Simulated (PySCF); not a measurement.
**Steps of a relaxation of [Er(C6H6)2]3+**

[Er(C6H6)2]3+ (singlet in the valence; each metal's 4f electrons, 11 of them, lie in its core potential, out of spins and levels). PySCF 2.14.0, RKS BP86, Er lcecp-1-SVP with ECP57, C def2-SVP, H def2-SVP; non-relativistic Hamiltonian with scalar-relativistic core potentials where named; density fitting; no spin-orbit coupling. Origin of the start: displaced along the imaginary mode. Columns: position (Å) and force (eV/Å). Energies are counted from the last step; some of the 19 steps are shown. Forces carry noise of the integration grid, about 0.01 to 0.03 eV/Å.

Run from Python with OMP_NUM_THREADS=8. Where DIIS fails, smearing, a level shift and second-order steps follow.
It took 8.3 min on 8 threads of Arm Neoverse V1, with other jobs on the host, from the converged density of the start.

```xyz
25
step 0  E = 0.109 eV
Er    0.0162    0.1068    0.0000     0.01    0.10    0.00
C     1.3582    0.2555    2.4283    -0.06   -0.12   -0.02
C     0.3513    1.2622    2.5031     0.03   -0.03   -0.02
C    -1.0241    0.8938    2.4525    -0.04   -0.15   -0.02
C    -1.3928   -0.4817    2.3270     0.06    0.10   -0.02
C    -0.3858   -1.4889    2.2522    -0.03    0.01   -0.03
C     0.9899   -1.1201    2.3028     0.04    0.13   -0.02
H     2.4250    0.5376    2.5164    -0.01   -0.03    0.00
H     0.6367    2.3256    2.6476    -0.03   -0.12   -0.01
H    -1.8059    1.6713    2.5588     0.01   -0.05    0.00
H    -2.4610   -0.7715    2.3389     0.02    0.03    0.00
H    -0.6725   -2.5604    2.2077     0.03    0.14    0.01
H     1.7709   -1.9055    2.2965    -0.02    0.05    0.00
C     1.3584   -0.4817   -2.3637    -0.09    0.04    0.02
C     0.3514   -1.4889   -2.2620     0.09    0.04    0.02
C    -1.0243   -1.1202   -2.2760    -0.06    0.11    0.02
C    -1.3927    0.2555   -2.3916     0.08   -0.06    0.02
C    -0.3857    1.2623   -2.4933    -0.09   -0.06    0.02
C     0.9896    0.8938   -2.4793     0.06   -0.13    0.02
H     2.4253   -0.7715   -2.4032     0.00    0.01    0.00
H     0.6370   -2.5604   -2.2249    -0.01    0.12    0.00
H    -1.8065   -1.9056   -2.2494     0.05    0.08    0.00
H    -2.4607    0.5377   -2.4521     0.00   -0.01    0.00
H    -0.6723    2.3256   -2.6304     0.01   -0.11    0.01
H     1.7703    1.6712   -2.6059    -0.04   -0.08    0.01
```

```xyz
25
step 6  E = 0.059 eV
Er    0.0554    0.3606    0.0000     0.05    0.34    0.00
C     1.3606    0.2365    2.4012    -0.08   -0.15    0.01
C     0.3469    1.2260    2.5583     0.02    0.02    0.09
C    -1.0275    0.8680    2.4446    -0.04   -0.15    0.04
C    -1.3913   -0.4813    2.1507     0.06    0.07    0.05
C    -0.3770   -1.4665    1.9650    -0.05   -0.09    0.09
C     0.9971   -1.1115    2.0997     0.04    0.09    0.06
H     2.4237    0.5100    2.5450    -0.01   -0.03    0.00
H     0.6255    2.2694    2.8110    -0.01   -0.08    0.02
H    -1.8096    1.6326    2.6187     0.00   -0.04    0.00
H    -2.4578   -0.7731    2.1078     0.01    0.02    0.00
H    -0.6580   -2.5232    1.7774     0.02    0.12    0.03
H     1.7763   -1.8935    2.0172     0.00    0.05    0.00
C     1.3572   -0.4913   -2.2421    -0.12    0.01   -0.03
C     0.3494   -1.4704   -1.9917     0.10   -0.04   -0.08
C    -1.0270   -1.1036   -2.0305    -0.10    0.05   -0.08
C    -1.4013    0.2445   -2.3161     0.11   -0.11    0.00
C    -0.3924    1.2283   -2.5372    -0.08   -0.02   -0.07
C     0.9832    0.8612   -2.5025     0.07   -0.10   -0.07
H     2.4230   -0.7861   -2.2687     0.00    0.00    0.01
H     0.6306   -2.5299   -1.8250     0.00    0.10   -0.03
H    -1.8049   -1.8807   -1.8934     0.03    0.08   -0.02
H    -2.4697    0.5198   -2.3982     0.00   -0.01    0.01
H    -0.6757    2.2735   -2.7752    -0.01   -0.07   -0.02
H     1.7589    1.6232   -2.7160    -0.01   -0.06   -0.01
```

```xyz
25
step 12  E = 0.003 eV
Er    0.0897    0.5819    0.0001    -0.02   -0.11    0.00
C     1.3537    0.2177    2.4213    -0.02   -0.07   -0.02
C     0.3381    1.1859    2.6660     0.01    0.03    0.03
C    -1.0324    0.8402    2.4949    -0.03   -0.05    0.00
C    -1.3893   -0.4746    2.0758     0.03    0.06    0.01
C    -0.3738   -1.4429    1.8327    -0.01   -0.01   -0.02
C     0.9976   -1.0970    2.0017     0.02    0.08    0.00
H     2.4154    0.4744    2.5984     0.00    0.00    0.00
H     0.6117    2.1930    3.0356     0.00   -0.01    0.00
H    -1.8216    1.5798    2.7293     0.00    0.00    0.00
H    -2.4552   -0.7560    1.9909     0.00    0.00    0.00
H    -0.6525   -2.4804    1.5692     0.01    0.04    0.00
H     1.7830   -1.8626    1.8621     0.00    0.00    0.00
C     1.3551   -0.4928   -2.2000    -0.04    0.01    0.00
C     0.3535   -1.4474   -1.8640     0.04    0.02    0.01
C    -1.0232   -1.0826   -1.9114    -0.02    0.07    0.00
C    -1.3980    0.2364   -2.2974     0.03   -0.05    0.02
C    -0.3954    1.1914   -2.6336    -0.02    0.01   -0.02
C     0.9797    0.8269   -2.5854     0.03   -0.02   -0.02
H     2.4212   -0.7872   -2.2085     0.00    0.00    0.00
H     0.6413   -2.4876   -1.6236     0.00    0.03    0.00
H    -1.8030   -1.8390   -1.7059     0.01    0.01    0.01
H    -2.4676    0.5067   -2.3797     0.00    0.00    0.00
H    -0.6872    2.2026   -2.9772     0.00   -0.01    0.00
H     1.7548    1.5554   -2.8912     0.00    0.00    0.00
```

Q: Where does the relaxation end?

A: It converges at step 18 in C1:
```xyz
25
step 18  E = 0
Er    0.0897    0.5847    0.0001
C     1.3503    0.2132    2.4246
C     0.3355    1.1775    2.6880
C    -1.0350    0.8345    2.5099
C    -1.3911   -0.4708    2.0664
C    -0.3764   -1.4346    1.8044
C     0.9950   -1.0913    1.9799
H     2.4122    0.4660    2.6061
H     0.6096    2.1773    3.0751
H    -1.8248    1.5693    2.7569
H    -2.4573   -0.7503    1.9765
H    -0.6553   -2.4651    1.5200
H     1.7811   -1.8532    1.8252
C     1.3571   -0.4910   -2.1966
C     0.3585   -1.4384   -1.8365
C    -1.0188   -1.0746   -1.8844
C    -1.3948    0.2348   -2.2948
C    -0.3951    1.1837   -2.6547
C     0.9805    0.8204   -2.6058
H     2.4232   -0.7860   -2.2049
H     0.6490   -2.4722   -1.5761
H    -1.7980   -1.8253   -1.6589
H    -2.4649    0.5032   -2.3773
H    -0.6894    2.1877   -3.0153
H     1.7547    1.5427   -2.9276
```

Q: How did the contacts change?

A: 
| contact | start (Å) | end (Å) |
| --- | --- | --- |
| Er1–C3 (C6H6) | 2.777 | 2.763 |
| Er1–C18 (C6H6) | 2.777 | 2.764 |
| Er1–C7 (C6H6) | 2.785 | 2.747 |
| Er1–C16 (C6H6) | 2.787 | 2.745 |


No frequency check is given that shows the relaxed geometry to be a minimum, and it was reached by following one of several unstable modes of a saddle point. An lcecp potential fixes the number of 4f electrons, so in runs with it no electron can move into or out of that shell.
